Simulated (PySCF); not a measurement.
## Magnetisability and related constants of `N#[C][Mn]1(<-[C-]#[O+])(<-[C-]#[O+])(<-[C-]#[O+])<-[NH]=CC=[NH]->1`, C$_{6}$H$_{4}$MnN$_{3}$O$_{3}$

Computed with GIAO PBE/def2-SVP (def2-TZVP on Mn) magnetisability, rotational g tensor and spin-rotation constants, non-relativistic, gas phase (PySCF 2.14.0). Geometry: GFN2-xTB.

Input:
```
{"job": {"kind": "mag", "xc": "PBE", "basis": {"default": "def2-SVP", "Mn": "def2-TZVP"}}, "charge": 0, "multiplicity": 1}
Mn    -0.484750    -0.485620    -0.171690
C     -0.544290    -0.557470     1.772670
N     -0.478760    -0.498340     2.914350
C     -0.600560    -0.587060    -1.954640
O     -0.690420    -0.662790    -3.091770
N      1.442150    -0.289780    -0.051320
C      1.916110     0.916260     0.089370
C      0.916140     1.914890     0.095700
N     -0.290120     1.440100    -0.041060
H      2.156810    -1.022470    -0.049030
H      2.973160     1.134850     0.192450
H      1.133860     2.971740     0.203360
H     -1.024140     2.153560    -0.030060
C     -2.271910    -0.406610    -0.022990
O     -3.408870    -0.335550     0.098330
C     -0.405490    -2.273830    -0.034520
O     -0.338900    -3.411900     0.080830
```
Coordinates are in Å.

Command: `OMP_NUM_THREADS=1 python excited_run.py task.json out`

Q: Show the output.

A: Atoms count from 0.
```
coarse grid: 79320 points
cycle   1  E = -1761.2616433773  dE =  9.860e+00  |g| = 6.205e+00  |ddm| = 6.071e+00
cycle   2  E = -1638.3132708256  dE =  1.229e+02  |g| = 2.752e+01  |ddm| = 9.799e+01
cycle   3  E = -1725.2052383886  dE = -8.689e+01  |g| = 1.737e+01  |ddm| = 7.234e+01
cycle   4  E = -1735.7946301968  dE = -1.059e+01  |g| = 1.447e+01  |ddm| = 1.353e+01
cycle   5  E = -1740.9227206430  dE = -5.128e+00  |g| = 1.261e+01  |ddm| = 7.024e+00
cycle   6  E = -1751.6544569347  dE = -1.073e+01  |g| = 1.121e+01  |ddm| = 6.508e+00
cycle   7  E = -1748.5736987893  dE =  3.081e+00  |g| = 1.100e+01  |ddm| = 4.541e+00
cycle   8  E = -1758.6276503145  dE = -1.005e+01  |g| = 9.326e+00  |ddm| = 4.783e+00
cycle   9  E = -1759.9095753090  dE = -1.282e+00  |g| = 8.887e+00  |ddm| = 1.426e+00
cycle  10  E = -1629.6670318787  dE =  1.302e+02  |g| = 1.457e+01  |ddm| = 4.810e+01
...
cycle  26  E = -1770.7031371464  dE = -1.837e-06  |g| = 3.773e-03  |ddm| = 6.152e-03
cycle  27  E = -1770.7031373648  dE = -2.184e-07  |g| = 3.960e-03  |ddm| = 3.858e-03
cycle  28  E = -1770.7031394603  dE = -2.096e-06  |g| = 1.777e-03  |ddm| = 3.283e-03
final grid: 168592 points
cycle  29  E = -1770.7031863562  dE =  5.948e-06  |g| = 6.066e-03  |ddm| = 7.996e-03
cycle  30  E = -1770.7030656738  dE =  1.207e-04  |g| = 3.000e-02  |ddm| = 1.811e-02
cycle  31  E = -1770.7031230891  dE = -5.742e-05  |g| = 2.268e-02  |ddm| = 1.826e-02
cycle  32  E = -1770.7031930002  dE = -6.991e-05  |g| = 8.435e-04  |ddm| = 1.034e-02
cycle  33  E = -1770.7031931608  dE = -1.606e-07  |g| = 1.285e-04  |ddm| = 7.406e-04
cycle  34  E = -1770.7031931646  dE = -3.805e-09  |g| = 2.098e-05  |ddm| = 1.344e-04
cycle  35  E = -1770.7031931647  dE = -5.048e-11  |g| = 1.330e-05  |ddm| = 3.294e-05
converged SCF energy = -1770.7031931647

Magnetisability tensor (1e-30 J/T^2)
    -1104.13     -175.37       42.88
     -175.37    -1104.70       49.83
       42.88       49.83    -1924.63
isotropic -1377.82   principal values   -1931.25  -1273.18   -929.02
isotropic susceptibility -82.974 1e-6 cm^3/mol

Inertial axes            a          b          c
rot. const./GHz      0.8245     0.7327     0.6464
chi total           -77.288   -115.687    -55.948
chi diamagnetic   -1482.758  -1675.477  -1869.208
chi paramagnetic   1405.470   1559.790   1813.260
quadrupole/D A       17.084    -30.073     12.989
g nuclear            0.5152     0.5338     0.5220
g electronic        -0.5444    -0.5369    -0.5506
g total             -0.0292    -0.0032    -0.0286

Spin-rotation constants (kHz, H = +C I.J)
atom  isotope        aa         bb         cc
  0   55Mn        4.592      4.254      4.338
  2    14N        0.192      0.023      0.147
  5    14N        0.148      0.026      0.173
  8    14N        0.148      0.026      0.173
  9     1H       -0.090     -0.091      0.116
 10     1H        0.030     -0.083     -0.013
 11     1H        0.030     -0.083     -0.012
 12     1H       -0.090     -0.091      0.116
  1    13C*       0.294      0.040      0.279
  3    13C*       0.436      0.056      0.371
  4    17O*      -0.358     -0.062     -0.324
  6    13C*       0.318      0.117      0.292
 13    13C*       0.305      0.410      0.213
 14    17O*      -0.253     -0.354     -0.199
* in the singly substituted isotopologue
```

It took 8.5 min wall time on 1 thread of an Intel Xeon, shared host, peak memory 1.4 GiB.
